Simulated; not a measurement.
Reactions of C3H8Sn, SMILES `C=C[CH2][SnH3]`.

Isolated molecules relaxed with PBE0-D4/def2-TZVP; ΔE leaves out vibrations. CCSD(T)/CBS adds triple-zeta CCSD(T) − MP2 to the extrapolated MP2 energy (def2 sets, frozen cores). This one scheme is used for every species. Functionals use def2-TZVPP. def2 core potentials past Kr. For Sn outer-core shells are correlated without core-valence functions, which leaves a few kJ/mol of doubt a bond. Each species was taken in one conformer, which may not be the lowest. Close contacts that the SMILES don't draw, and that count in the energies: Sn···O 2.65 Å in `CC(=O)[O][SnH3]`.

```json
{"reaction": "`C=C[CH2][SnH3]` + `BN[SiH3]` → `BN([SiH3])CC=C` + `[SnH4]`", "B2PLYP (kJ/mol)": "55", "CCSD(T)/CBS(def2) (kJ/mol)": "56"}
{"reaction": "`C=C[CH2][SnH3]` + CH₃SH → `C[S][SnH3]` + `C=CC`", "B2PLYP (kJ/mol)": "-74", "CCSD(T)/CBS(def2) (kJ/mol)": "-72"}
{"reaction": "`C=C[CH2][SnH3]` + HCl → `Cl[CH2][SnH3]` + `C=C`", "B2PLYP (kJ/mol)": "44", "CCSD(T)/CBS(def2) (kJ/mol)": "47"}
{"reaction": "`C=C[CH2][SnH3]` + `[OH][AlH][SiH3]` → `[OH][Al]([SiH3])[SnH3]` + `C=CC`", "B2PLYP (kJ/mol)": "-67", "CCSD(T)/CBS(def2) (kJ/mol)": "-65"}
{"reaction": "`C=C[CH2][SnH3]` + `OCc1ccccc1` → `C=COCc1ccccc1` + `[CH3][SnH3]`", "B2PLYP (kJ/mol)": "17", "CCSD(T)/CBS(def2) (kJ/mol)": "25"}
{"reaction": "`C=C[CH2][SnH3]` + `CC(=O)O` → `CC(=O)[O][SnH3]` + `C=CC`", "B2PLYP (kJ/mol)": "-65", "CCSD(T)/CBS(def2) (kJ/mol)": "-65"}
{"reaction": "`C=C[CH2][SnH3]` + H–F → `[F][SnH3]` + `C=CC`", "B2PLYP (kJ/mol)": "-80", "CCSD(T)/CBS(def2) (kJ/mol)": "-65"}
{"reaction": "`C=C[CH2][SnH3]` + `OCS` → `SC[O][SnH3]` + `C=CC`", "B2PLYP (kJ/mol)": "-56", "CCSD(T)/CBS(def2) (kJ/mol)": "-54"}
{"reaction": "`C=C[CH2][SnH3]` + H₂O → `C=CCO` + `[SnH4]`", "B2PLYP (kJ/mol)": "64", "CCSD(T)/CBS(def2) (kJ/mol)": "79"}
{"reaction": "`C=C[CH2][SnH3]` + H₂O → `O[CH2][SnH3]` + `C=C`", "B2PLYP (kJ/mol)": "81", "CCSD(T)/CBS(def2) (kJ/mol)": "91"}
```

Largest T1 diagnostic: 0.016, for `CC(=O)[O][SnH3]`.

Wall times of runs on species here (2 to 20 atoms): PBE0-D4/def2-TZVPP single point (24 runs), 0.15 to 7.5 s each on 2 to 6 threads, plus one NVIDIA H100 GPU for 2 of the runs; PBE0-D4/def2-TZVP vibrational analysis (21 runs), 0.8 s to 13 min each on 2 to 4 threads, plus one NVIDIA H100 GPU for one of the runs. They ran on various AMD EPYC, Arm Neoverse and Intel Xeon processors (where recorded). Some hosts and some GPUs were shared, and the program was a development build.
